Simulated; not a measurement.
`CC1=[C]([AlH2])N1` + HCl → `[AlH2][Cl]` + `CC1=CN1`  (ligand exchange at the Al–C bond)

Computed with an electronic-structure code on PBE0-D4/def2-TZVP structures; ΔE is electronic, products minus reactants. CCSD(T)/CBS is the MP2 limit (def2-TZVPP, def2-QZVPP) plus CCSD(T) − MP2 in def2-TZVPP, frozen cores. This one scheme is used for every species. DFT in def2-TZVPP.

```tsv
level	ΔE (kJ/mol)
PBE	-97.5
MP2/def2-TZVPP	-104.8
HF/def2-QZVPP	-119.4
CCSD/CBS(def2)	-111.4
```

Task: What does CCSD(T)/CBS give? (Best estimate.)

Result: Computed: -107.5 kJ/mol. The listed levels differ from it by 10.0, 2.7, -11.9, -3.9 kJ/mol.

Largest T1 diagnostic among the species: 0.013.

From PBE to PBE0 (25 % exact exchange), in def2-TZVPP and without D4, ΔE moves by −7.6 kJ/mol. The D4 term adds +4.0 kJ/mol with B3LYP and +2.4 kJ/mol with PBE0; it sums over pairs of atoms, weighted by their polarisabilities, and B3LYP, whose exchange is more repulsive, gets the larger term. In def2-TZVPP, CCSD(T) changes the Hartree–Fock value by +15.9 kJ/mol (the triples alone add +3.9 kJ/mol) and MP2 changes it by +14.7 kJ/mol.

B3LYP here is the variant with VWN-RPA as its local correlation; programs differ in this.

CCSD(T)/CBS has its own doubt, a few kJ/mol and more with outer-core shells, so smaller differences from it don't rank the levels.

Wall times of runs on species here (2 to 11 atoms): PBE0-D4/def2-TZVPP single point (4 runs), 0.2 to 11 s each; CCSD(T)/def2-TZVPP single point (4 runs), 0.25 s to 1.8 min each. They ran on 2 to 4 threads of Arm Neoverse V1 or Intel Xeon at 2.5 GHz (where recorded). Some hosts were shared with other jobs. The program was a development build.
